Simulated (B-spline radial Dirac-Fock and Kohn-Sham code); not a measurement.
# Internal conversion coefficients of Bk at 20 keV

Z = 97 (berkelium), transition energy 20 keV. Model: a Dirac-Hartree-Slater potential of the neutral atom with a Latter tail (no hole, which puts coefficients of high multipoles low close above an edge), finite nucleus with surface currents. Program: a radial finite-basis atomic code. The K shell is not open to conversion at this energy. Subshells that would emit electrons below 1 keV are left out.

| subshell | electron energy (keV) | E1 | E3 | M1 | M3 | M4 |
| --- | --- | --- | --- | --- | --- | --- |
| M1 | 13.46 | 0.253 | 7590 | 145 | 1.41e+06 | 4.65e+07 |
| M2 | 13.86 | 0.396 | 800000 | 20.4 | 42600 | 1.13e+06 |
| M3 | 15.02 | 0.620 | 681000 | 0.831 | 1.16e+07 | 1.62e+09 |
| M4 | 15.65 | 0.283 | 131000 | 0.133 | 122000 | 1.44e+07 |
| M5 | 15.87 | 0.346 | 237000 | 0.0656 | 324000 | 5.64e+08 |
| total |  | 2.55 | 2.61e+06 | 228 | 1.88e+07 | 3.22e+09 |

Problem. For a pure M1 transition, what fraction of decays emits a photon?

Solution. 1/(1 + α) = 0.00437 with the total α = 228; the total includes the outer subshells that are not listed.

Values without a named source are computed, but for edge energies of neutral atoms, which are taken from tables.
